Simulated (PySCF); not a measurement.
A mixed set of molecules. The calculation used TDDFT PBE0/def2-SVPD, vertical, gas phase, core orbitals frozen in the response (PySCF). Geometries: PBE0-D3(BJ)/def2-SVP; one conformer of each isolated species. Triplets are in the Tamm–Dancoff approximation. 'Strongest' means the level of largest summed f among the lowest 10 singlets; it needn't be the same kind of state in each.

Task: Rank by computed lowest triplet energy, lowest first.
A. `C1C([Si]([SiH3])([SiH3])[SiH3])CC1`
B. `CC[C@@]12C=C[C@@](F)(CC1)C2`
C. `C#CC#CC#C`
D. `N#CCC1C[SiH2]C1`

Result: C (2.92 eV), B (4.07 eV), A (5.55 eV), D (6.22 eV).

| SMILES | T1 (eV) | S1 (eV) | LUMO (eV) | HOMO (eV) | f (strongest) | f (S1) | S1 mainly |
| --- | --- | --- | --- | --- | --- | --- | --- |
| C#CC#CC#C | 2.92 | 3.72 | -1.83 | -7.29 | 2.96 | 0.000 | H-1/H→L/L+1 (≥94%) |
| CC[C@@]12C=C[C@@](F)(CC1)C2 | 4.07 | 6.59 | 0.03 | -7.21 | 0.12 | 0.122 | H→L (92%) |
| [SiH3][Si]([SiH3])([SiH3])C1CCC1 | 5.55 | 6.23 | -0.26 | -7.68 | 0.08 | 0.014 | H→L (91%) |
| N#CCC1C[SiH2]C1 | 6.22 | 7.17 | 0.11 | -8.38 | 0.10 | 0.012 | H→L (96%) |

H and L stand for HOMO and LUMO. A slash joins orbitals within 0.01 eV of each other, whose weights are summed (≥ marks a lower bound).

Cost: 4 timed runs behind this (TDDFT PBE0/def2-SVPD; inputs of 8 to 24 atoms) needed 28 s to 9.4 min of wall time each, on one thread of Intel Xeon Platinum 8259CL (where recorded). Some hosts were shared, so the times are rough.
